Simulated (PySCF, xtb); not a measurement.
C3H8OSi2, SMILES CO[Si@@H]1C=C[SiH2]1. One conformer was computed; it need not be the lowest.

Harmonic wavenumbers (cm⁻¹) from GFN2-xTB run with xtb at its own minimum, in rising order: 64, 96, 102, 161, 233, 286, 381, 420, 459, 490, 530, 628, 669, 711, 729, 739, 785, 821, 937, 1078, 1119, 1128, 1145, 1264, 1414, 1485, 1489, 1558, 2121, 2177, 2192, 2945, 2958, 2988, 3011, 3037.

Question: What does PBE-D3(BJ)/def2-SVP (PySCF) give at its own minimum? (An estimate is asked for; the answer gives what the named calculation found.)

Answer: 46, 102, 103, 158, 235, 282, 391, 433, 496, 568, 630, 656, 708, 734, 745, 760, 832, 914, 985, 1019, 1111, 1135, 1167, 1227, 1415, 1422, 1429, 1500, 2102, 2138, 2151, 2913, 2986, 3033, 3049, 3071. Paired by order, the mean absolute difference is 33 cm⁻¹ and the zero-point energies are 60.5 and 61.0 kcal/mol.
